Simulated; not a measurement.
Relaxation of BOF (start shape: linear). Method: PBE/def2-TZVP, restricted.

Input:
```yaml
crystal:
  periodic: [false, false, false]
  atoms:
    - { symbol: B, position_ang: [0.0, 0.0, 0.0206] }
    - { symbol: O, position_ang: [0.0, 0.0, 1.4079] }
    - { symbol: F, position_ang: [0.0, 0.0, -1.4285] }
basis:
  gaussian: { orbitals: def2-TZVP }
hamiltonian:
  xc: pbe
magnetization:
  spin_polarized: false
relax:
  f_tol: 0.004
  max_steps: 150
  escape_saddle: false
```

Output:

```
[...]
integrals: 0.01 GiB planned
476 factors; their error is unknown
mean field: 0.16 GiB planned
mean field evaluation 1: about -5429.7488 eV, gradient 6.8e1 eV
mean field evaluation 2: about -5299.2979 eV, gradient 2.1e2 eV
mean field evaluation 4: about -5436.6283 eV, gradient 2.9e1 eV
mean field evaluation 8: about -5437.7720 eV, gradient 2.6e-1 eV
mean field evaluation 16: about -5437.7697 eV, gradient 7.4e-5 eV
mean field -5437.76970324 eV, -199.8343507414 hartree, gradient 7.4e-5 eV, S^2 0.000000; 0 other end points of the search recorded, 0 dependent functions left out
the calculation of the forces begins
reference -5437.76973535 eV, -199.8343519214 hartree; 11, 11 occupied and 82, 82 virtual orbitals, 476 factors
relax step   1: F+E_penalty+E_count = -5437.76970324 eV  Δ(F+E_penalty+E_count) = +0.000e0 eV  max|allowed force component| = 8.479e0 eV/Å  Δτ_max = 0.0000 Å  (27 SCF iters, accepted)
these checks for a lower state are left out or cut short: starts, cluster_reference, orbital_swaps, neighbouring_geometries, increment
integrals: 0.01 GiB planned
476 factors; their error is unknown
mean field: 0.17 GiB planned
mean field -5438.94952189 eV, -199.8777082770 hartree, gradient 1.3e-5 eV, S^2 0.000000; 0 other end points of the search recorded, 0 dependent functions left out
the calculation of the forces begins
reference -5438.94955473 eV, -199.8777094837 hartree; 11, 11 occupied and 82, 82 virtual orbitals, 476 factors
relax step   2: F+E_penalty+E_count = -5438.94952189 eV  Δ(F+E_penalty+E_count) = -1.180e0 eV  max|allowed force component| = 2.791e0 eV/Å  Δτ_max = 0.1194 Å  (35 SCF iters, accepted)
these checks for a lower state are left out or cut short: starts, cluster_reference, orbital_swaps, neighbouring_geometries, increment
integrals: 0.01 GiB planned
476 factors; their error is unknown
mean field: 0.17 GiB planned
mean field evaluation 32: about -5439.0560 eV, gradient 1.5e-5 eV
mean field -5439.05597671 eV, -199.8816204197 hartree, gradient 1.5e-5 eV, S^2 0.000000; 0 other end points of the search recorded, 0 dependent functions left out
the calculation of the forces begins
reference -5439.05601009 eV, -199.8816216464 hartree; 11, 11 occupied and 82, 82 virtual orbitals, 476 factors
relax step   3: F+E_penalty+E_count = -5439.05597671 eV  Δ(F+E_penalty+E_count) = -1.065e-1 eV  max|allowed force component| = 1.683e0 eV/Å  Δτ_max = 0.0712 Å  (30 SCF iters, accepted)
these checks for a lower state are left out or cut short: starts, cluster_reference, orbital_swaps, neighbouring_geometries, increment
integrals: 0.01 GiB planned
476 factors; their error is unknown
mean field: 0.17 GiB planned
mean field -5439.08262166 eV, -199.8825996033 hartree, gradient 1.7e-5 eV, S^2 0.000000; 0 other end points of the search recorded, 0 dependent functions left out
the calculation of the forces begins
reference -5439.08265489 eV, -199.8826008247 hartree; 11, 11 occupied and 82, 82 virtual orbitals, 476 factors
relax step   4: F+E_penalty+E_count = -5439.08262166 eV  Δ(F+E_penalty+E_count) = -2.664e-2 eV  max|allowed force component| = 2.320e-2 eV/Å  Δτ_max = 0.0200 Å  (29 SCF iters, accepted)
these checks for a lower state are left out or cut short: starts, cluster_reference, orbital_swaps, neighbouring_geometries, increment
integrals: 0.01 GiB planned
476 factors; their error is unknown
mean field: 0.17 GiB planned
mean field -5439.08193237 eV, -199.8825742723 hartree, gradient 1.3e-5 eV, S^2 0.000000; 0 other end points of the search recorded, 0 dependent functions left out
the calculation of the forces begins
reference -5439.08196563 eV, -199.8825754946 hartree; 11, 11 occupied and 82, 82 virtual orbitals, 476 factors
relax step   5: F+E_penalty+E_count = -5439.08193237 eV  Δ(F+E_penalty+E_count) = +6.893e-4 eV  max|allowed force component| = 2.918e-1 eV/Å  Δτ_max = 0.0035 Å  (29 SCF iters, rejected (line search))
these checks for a lower state are left out or cut short: starts, cluster_reference, orbital_swaps, neighbouring_geometries, increment
integrals: 0.01 GiB planned
476 factors; their error is unknown
mean field: 0.17 GiB planned
mean field -5439.08262803 eV, -199.8825998376 hartree, gradient 2.9e-5 eV, S^2 0.000000; 0 other end points of the search recorded, 0 dependent functions left out
the calculation of the forces begins
reference -5439.08266127 eV, -199.8826010591 hartree; 11, 11 occupied and 82, 82 virtual orbitals, 476 factors
relax step   6: F+E_penalty+E_count = -5439.08262803 eV  Δ(F+E_penalty+E_count) = -6.376e-6 eV  max|allowed force component| = 2.145e-5 eV/Å  Δτ_max = 0.0003 Å  (20 SCF iters, accepted)
integrals: 0.01 GiB planned
476 factors; their error is unknown
mean field: 0.17 GiB planned
mean field evaluation 64: about -5439.0848 eV, gradient 1.6e-1 eV
mean field -5439.08262803 eV, -199.8825998376 hartree, gradient 2.9e-5 eV, S^2 0.000000; 1 other end points of the search recorded, 0 dependent functions left out
the calculation of the forces begins
reference -5439.08266127 eV, -199.8826010591 hartree; 11, 11 occupied and 82, 82 virtual orbitals, 476 factors
Total energy: -5439.08266127 eV, -199.8826010591 hartree
Atom 0 at    -0.000000     0.000000     0.025231 Å, force     0.000000     0.000000     0.000021 eV/Å
Atom 1 at     0.000000    -0.000000     1.244630 Å, force    -0.000000    -0.000000    -0.000004 eV/Å
Atom 2 at     0.000000    -0.000000    -1.269861 Å, force    -0.000000    -0.000000    -0.000017 eV/Å
Dipole moment:    -0.000000    -0.000000    -0.426151 e Å
```

Vibrations at the relaxed geometry, end of the output:

```
the calculation of the forces begins
reference -5439.08250409 eV, -199.8825952826 hartree; 11, 11 occupied and 82, 82 virtual orbitals, 476 factors
these checks for a lower state are left out or cut short: stability, starts, cluster_reference, orbital_swaps, neighbouring_geometries, increment
integrals: 0.01 GiB planned
476 factors; their error is unknown
mean field: 0.17 GiB planned
mean field -5439.08247254 eV, -199.8825941233 hartree, gradient 2.9e-6 eV, S^2 0.000000; 0 other end points of the search recorded, 0 dependent functions left out
the calculation of the forces begins
reference -5439.08250576 eV, -199.8825953443 hartree; 11, 11 occupied and 82, 82 virtual orbitals, 476 factors
Total energy: -5439.08266127 eV, -199.8826010591 hartree
Atom 0 at     0.000000     0.000000     0.025231 Å, force    -0.000000    -0.000000     0.000017 eV/Å
Atom 1 at     0.000000     0.000000     1.244630 Å, force     0.000000     0.000000    -0.000004 eV/Å
Atom 2 at     0.000000     0.000000    -1.269861 Å, force     0.000000     0.000000    -0.000014 eV/Å
Dipole moment:     0.000000    -0.000000    -0.426150 e Å
Vibrations: 490.93 490.93 990.56 2066.73 cm⁻¹, zero-point energy 0.250395 eV
```

Outcome: the intended bonds are there, in a shape that is linear; minimum. Bonds are judged by distance (1.2 times the sum of covalent radii, 1.32 for bridging hydrogen, 1.5 where pieces are held stiffly; atoms across a flat four-ring of two O, N, S or halogen bridges, and doubly bridged s-block atoms, are not joined).
